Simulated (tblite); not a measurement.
What does the GFN2-xTB structure of `CCn1nc(F)cc1F` look like in three dimensions?

```
atom  x, y, z in Å
C1    -2.081    0.535   -0.048
C2    -1.197   -0.680   -0.316
N3     0.199   -0.346   -0.182
N4     0.904    0.112   -1.219
C5     2.100    0.376   -0.743
F6     3.061    0.847   -1.524
C7     2.215    0.102    0.629
C8     0.954   -0.354    0.931
F9     0.443   -0.779    2.082
H10   -1.830    1.336   -0.739
H11   -1.945    0.892    0.971
H12   -3.124    0.267   -0.185
H13   -1.341   -1.034   -1.338
H14   -1.426   -1.484    0.388
H15    3.062    0.219    1.270
```

Orientation and origin are arbitrary. Atoms count from 1 in this order. The C–C distances run from 1.374 Å (C7–C8, aromatic) to 1.526 Å (C1–C2, drawn single), a spread of 0.152 Å. Of the pairs four or more bonds apart, F9···H14 is among the closest relative to their van der Waals radii: 2.62 Å, 98 % of the sum of Bondi's values. The 5-membered ring N3–N4–C5–C7–C8 has internal angles of 101.8° to 112.9°; it is planar, 0.00 Å rms from its mean plane, widest ring torsion 1°. N3 (pyrrole-type nitrogen) is planar (angles 128.3°, 121.2° and 110.3°, sum 359.9°, 0.03 Å off the plane of its three neighbours).

Bonds between heavy atoms (Å): C1–C2 1.526, C2–N3 1.442, N3–N4 1.335, N4–C5 1.314, C5–F6 1.325, C5–C7 1.403, C7–C8 1.374, C8–F9 1.330, N3–C8 1.345.

Computed geometry: GFN2-xTB, gas phase.

Point group: C1 (no symmetry element, even within 0.4 Å). Its GFN2-xTB frequencies are all real (lowest 29 cm⁻¹). The numbers are those of one conformer (C1–C2–N3–N4 -89°). 2 starts were optimised and ended at 0.00 and 0.03 kcal/mol (GFN2-xTB); the lowest of these is shown.

Wall times with 15 atoms in the input: GFN2-xTB geometry optimisation, 0.2 s; GFN2-xTB harmonic vibrations run, 0.34 s. They ran on one thread of Arm Neoverse V2. This isn't a like-for-like benchmark. The hosts were shared, so the times are rough.
